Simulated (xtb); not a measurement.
HO$_{3}$S, charge -1, singlet, at a GFN2-xTB geometry (a state made from the parent by changing its charge). Base run: GFN2-xTB in xtb.

Geometry (Å):
```xyz
5

O     -0.3034     1.3709     0.1492
S     -0.2268    -0.0260    -0.3512
O     -0.9853    -0.9634     0.4997
O      1.5172    -0.4011    -0.0078
H      1.8012     0.3655     0.4910
```
Charge -1, spin multiplicity 1.
All else is at xtb's defaults.
Base energy -16.19538 Eh.

The base run was repeated with changes; each row names its change, and settings that it needs were set with it.

```tsv
change	ΔE vs base (mEh)	HOMO-LUMO gap (eV)	G_solv (kcal/mol)	SCF cycles
base	0.000	5.43	-	11
gbsa = toluene	?	?	?	10
alpb = ch2cl2	?	?	?	10
acc = 0.0001	0.000	5.43	-	18
etemp = 3000	-0.001	5.43	-	11
acc = 30	0.000	5.43	-	8
acc = 1000	0.003	5.42	-	5
```

Q: What belongs in the gaps?

A: 
- gbsa = toluene, ΔE vs base (mEh): -88.099
- gbsa = toluene, HOMO-LUMO gap (eV): 5.51
- gbsa = toluene, G_solv (kcal/mol): -55.50
- alpb = ch2cl2, ΔE vs base (mEh): -95.539
- alpb = ch2cl2, HOMO-LUMO gap (eV): 5.53
- alpb = ch2cl2, G_solv (kcal/mol): -60.27

ALPB and GBSA are two models with their own fitted parameters for each solvent, which aren't always the measured dielectric constant.
